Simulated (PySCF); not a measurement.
**From orbital energies to the Hartree-Fock energy**

System: C₄H₅ (SMILES [CH2-]C#CC), charge -1, singlet, at a GFN2-xTB geometry. Level: PySCF with HF/aug-cc-pVDZ. Sums are taken with unrounded values, so a last digit can differ.

Occupied orbital energies (Eh, each doubly occupied): -11.06928, -11.02796, -11.00340, -10.98747, -0.85519, -0.78430, -0.67294, -0.45237, -0.39950, -0.39462, -0.36888, -0.36835, -0.21179, -0.13974, -0.04688. One-electron energy -399.46893 Eh, nuclear repulsion 94.24160 Eh.

Q: Work out the total energy, and say why twice the sum of orbital energies isn't the electronic energy.

A: Twice the sum of the occupied levels is -97.56534 Eh. It holds the one-electron energy once and the electron-electron energy twice, since each pair is counted from both sides: 2Σε = E1 + 2 E2. So E2 = (-97.56534 - (-399.46893))/2 = 150.95179 Eh, and E = E1 + E2 + E_nuc = -154.27554 Eh. PySCF's converged energy is -154.27555 Eh.
